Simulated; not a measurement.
The structure below was handed to an optimiser as a first guess. [GaH2]+, start shape: bent 120.

```xyz
3

Ga     0.0000     0.0000    -0.5332
H      1.3852     0.0000     0.2666
H     -1.3852     0.0000     0.2666
```
Charge +1, spin multiplicity 1.

Question: Does this structure survive relaxation with frozen-core CCSD(T)/def2-TZVP, restricted, and what comes out?

Answer: After 5 energy evaluations the energy has fallen by 23.2 kcal/mol and the intended bonds are there, in a shape that is linear. The end point (D∞h): minimum.

Final geometry:
Bonds (Å): Ga1–H2 1.528, Ga1–H3 1.528; angles (°): H2–Ga1–H3 180.0.

Bonds are judged by distance (1.2 times the sum of covalent radii, 1.32 for bridging hydrogen, 1.5 where pieces are held stiffly; atoms across a flat four-ring of two O, N, S or halogen bridges, and doubly bridged s-block atoms, are not joined).
